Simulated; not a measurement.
trans-Mn(NH3)2(malonaldehydate)2 (C6H12MnN2O4), 25 atoms. Hardware: 2 threads of AMD EPYC 7R13 on a shared host and a share (18 GiB) of an NVIDIA H100 80GB HBM3.

Correlated methods freeze 17 core orbitals; core or outer-core shells of Mn are correlated, in sets that lack core-valence functions. Single mean-field runs in def2-TZVP are fitted with def2-universal-jkfit.

Task: How many basis functions does each of these runs have, and roughly what does it cost? PBE-D4/def2-SVP, charge 0 sextet, energy with a search over starts; PBE-D4/def2-TZVP, charge 0 sextet, energy and forces, from earlier orbitals; PBE-D4/def2-SVP, charge 0 sextet, energy, from earlier orbitals; MP2/def2-TZVP, charge 0 sextet, energy, from earlier orbitals; r2SCAN-D4/def2-TZVP, charge 0 sextet, energy, from earlier orbitals; PBE-D4/def2-SVP, charge 0 sextet, relaxation, 12 steps; ωB97X-V/def2-TZVP, charge 0 sextet, energy, from earlier orbitals; PBE0-D4/def2-SVP, charge 0 sextet, energy, from earlier orbitals; RPA@PBE/def2-TZVP, charge 0 sextet, energy, from earlier orbitals; PBE0-D4/def2-TZVP, charge 0 sextet, energy, from earlier orbitals.

Result: Other jobs shared the machine, so times can vary by a factor of up to 3.

| run | functions | fitting or Cholesky vectors | wall time | peak host memory (GiB) |
| --- | --- | --- | --- | --- |
| PBE-D4/def2-SVP, charge 0 sextet, energy, from earlier orbitals | 259 | 2987 | 8.5 s | 0.97 |
| PBE0-D4/def2-SVP, charge 0 sextet, energy, from earlier orbitals | 259 | 2658 | 10 s | 0.94 |
| ωB97X-V/def2-TZVP, charge 0 sextet, energy, from earlier orbitals | 489 | 1392 | 11 s | 1.3 |
| MP2/def2-TZVP, charge 0 sextet, energy, from earlier orbitals | 489 | 3446 | 12 s | 1.1 |
| RPA@PBE/def2-TZVP, charge 0 sextet, energy, from earlier orbitals | 489 | 3446 | 12 s | 2.9 |
| PBE-D4/def2-SVP, charge 0 sextet, energy with a search over starts | 259 | 2987 | 13 s | 0.97 |
| PBE0-D4/def2-TZVP, charge 0 sextet, energy, from earlier orbitals | 489 | 1392 | 15 s | 1 |
| PBE-D4/def2-TZVP, charge 0 sextet, energy and forces, from earlier orbitals | 489 | 1392 | 15 s | 1.1 |
| r2SCAN-D4/def2-TZVP, charge 0 sextet, energy, from earlier orbitals | 489 | 1392 | 16 s | 1.2 |
| PBE-D4/def2-SVP, charge 0 sextet, relaxation, 12 steps | 259 | 2987 | 36 s | 0.93 |
